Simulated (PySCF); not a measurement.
AlMe2(k2-BH4), C2H10AlB.
Geometry (PBE0-D3(BJ)/def2-SVP, Å), atoms numbered from 1 in this order:
```xyz
14
C2H10AlB angstrom
Al     0.1267   -0.0981    0.0927
C     -0.3606   -0.6567    1.8932
H     -0.4447   -1.7555    1.9521
H     -1.3243   -0.2317    2.2145
H      0.4031   -0.3607    2.6318
C      1.7674   -0.5246   -0.8658
H      1.7727   -0.1238   -1.8912
H      1.9129   -1.6163   -0.9291
H      2.6501   -0.1199   -0.3424
B     -1.3437    1.1203   -0.9699
H     -2.3809    1.4204   -0.4254
H     -1.1225    1.4959   -2.0979
H     -1.2842   -0.1615   -0.9848
H     -0.3912    1.5682   -0.2346
```

Computed with PySCF, PBE0-D3(BJ)/def2-SVP geometry optimisation, gas phase.

(1) Which atoms are bound to Al1, and at what distances?

(2) List the angles at Al1.

(3) Describe the arrangement about Al1 in numbers.

(4) Which atoms are bound to B10, and at what distances?

(5) List the angles at B10.

(6) Describe the arrangement about B10 in numbers.

(7) What are the other bond lengths?

(8) Give some angles away from the centre.

## Answers

(1) 5 atoms: H14 1.775 Å, H13 1.776 Å, C2 1.947 Å, C6 1.947 Å, B10 2.185 Å. The nearest atom not counted as bound is H3, at 2.56 Å (others tie with it).

(2) 
| angle | degrees | distance of the outer atoms (Å) |
| --- | --- | --- |
| C2–Al1–C6 | 127.1 | 3.49 |
| C6–Al1–B10 | 116.7 | 3.52 |
| C2–Al1–B10 | 116.2 | 3.51 |
| C2–Al1–H14 | 111.5 | 3.08 |
| C6–Al1–H13 | 111.3 | 3.08 |
| C6–Al1–H14 | 111.1 | 3.07 |
| C2–Al1–H13 | 110.6 | 3.06 |
| H13–Al1–H14 | 71.9 | 2.09 |
| B10–Al1–H14 | 36.0 | 1.28 |
| B10–Al1–H13 | 36.0 | 1.28 |

(3) τ5 = (β − α)/60° = 0.17 from the two widest angles, 127.1° and 116.7° (0 for a square pyramid, 1 for a trigonal bipyramid). Some of the bound atoms are bonded to each other.

(4) 5 atoms: H12 1.209 Å, H11 1.209 Å, H13 1.283 Å, H14 1.284 Å, Al1 2.185 Å. The nearest atom not counted as bound is H4, at 3.46 Å.

(5) 
| angle | degrees | distance of the outer atoms (Å) |
| --- | --- | --- |
| Al1–B10–H12 | 120.2 | 2.98 |
| H11–B10–H12 | 120.0 | 2.09 |
| Al1–B10–H11 | 119.8 | 2.98 |
| H13–B10–H14 | 108.7 | 2.09 |
| H11–B10–H13 | 107.0 | 2.00 |
| H11–B10–H14 | 107.0 | 2.00 |
| H12–B10–H13 | 106.9 | 2.00 |
| H12–B10–H14 | 106.9 | 2.00 |
| Al1–B10–H13 | 54.4 | 1.78 |
| Al1–B10–H14 | 54.3 | 1.78 |

(6) τ5 = (β − α)/60° = 0.00 from the two widest angles, 120.2° and 120.0° (0 for a square pyramid, 1 for a trigonal bipyramid). Some of the bound atoms are bonded to each other. The B–H distances aren't all alike: 1.209 to 1.284 Å.

(7) C2–H3 and 5 like bonds 1.102 Å.

(8) Al1–H13–B10 89.7°.

Point group: near C2v, missed by 0.15 Å at most; the miss may be what the optimiser left on a soft mode (C2 holds within 0.08 Å). Charge 0, singlet. PBE0-D3(BJ)/def2-SVP frequencies: not computed here.

Time: 59 s of wall time; peak memory 0.44 GiB. Hardware: Arm Neoverse V1, one thread, no GPU, on a shared host. This is the geometry optimisation.
